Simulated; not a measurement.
Species: At5+. Configuration: [Hg].

Method: Dirac Kohn-Sham, LDA (Slater exchange, Perdew-Wang correlation), spin-unpolarised, spherical densities, point nucleus; computed with a radial shooting solver on a logarithmic mesh with Libxc functionals.

Energy parts (eV):
total: -623420.78
kinetic: 736167.94
electron-nucleus: -1582435.29
Hartree: 233779.93
exchange-correlation: -10933.36

Orbitals (lengths in bohr, moments of r in powers of bohr; <r^-3> diverges for s and p1/2; r(90%) holds 90 % of the orbital's charge):
orbital,occ.,eigenvalue (eV),r(90%),<r^-3>,<r^2>,<r>,small-component weight
1s1/2,2,-95741.26,0.0281,-,0.0003252,0.01529,1.06e-01
2s1/2,2,-17387.24,0.100,-,0.004855,0.06359,2.46e-02
2p1/2,2,-16724.82,0.0872,-,0.003397,0.05197,2.47e-02
2p3/2,4,-14126.71,0.0995,26550,0.004573,0.06127,2.15e-02
3s1/2,2,-4283.219,0.244,-,0.03144,0.1654,8.34e-03
3p1/2,2,-3983.105,0.235,-,0.02846,0.1560,8.29e-03
3p3/2,4,-3397.497,0.259,6362,0.03473,0.1729,7.35e-03
3d3/2,4,-2908.340,0.233,1123,0.02634,0.1498,7.24e-03
3d5/2,6,-2785.143,0.240,901.2,0.02803,0.1549,7.00e-03
4s1/2,2,-1050.279,0.521,-,0.1491,0.3633,2.92e-03
4p1/2,2,-918.7343,0.527,-,0.1504,0.3633,2.83e-03
4p3/2,4,-772.2050,0.577,1600,0.1806,0.3986,2.46e-03
4d3/2,4,-558.8643,0.595,259.2,0.1848,0.4001,2.26e-03
4d5/2,6,-531.5416,0.611,202.9,0.1950,0.4112,2.17e-03
4f5/2,6,-253.1999,0.653,46.59,0.2043,0.4148,1.81e-03
4f7/2,8,-246.6961,0.662,43.99,0.2100,0.4207,1.78e-03
5s1/2,2,-241.1026,1.12,-,0.6947,0.7877,8.44e-04
5p1/2,2,-193.9007,1.19,-,0.7796,0.8324,7.55e-04
5p3/2,4,-163.6613,1.32,327.0,0.9469,0.9175,6.37e-04
5d3/2,4,-96.2652,1.60,39.33,1.342,1.085,4.55e-04
5d5/2,6,-92.2028,1.65,30.27,1.426,1.118,4.30e-04
6s1/2,2,-69.4175,2.50,-,3.487,1.772,1.93e-04

The highest occupied level is 6s1/2 at -69.417 eV. The density falls to 0.001 e/bohr^3 at r = 3.11 bohr. For comparison, the ionisation energy in NIST's Atomic Spectra Database is 72 eV (theoretical). In exact Kohn-Sham theory the highest level is minus the ionisation energy, but local and semilocal functionals leave it too shallow, through self-interaction and a potential that decays too fast; potentials with the right tail come closer.

The calculation behind this took 0.13 s of wall time on one thread (processor not recorded).
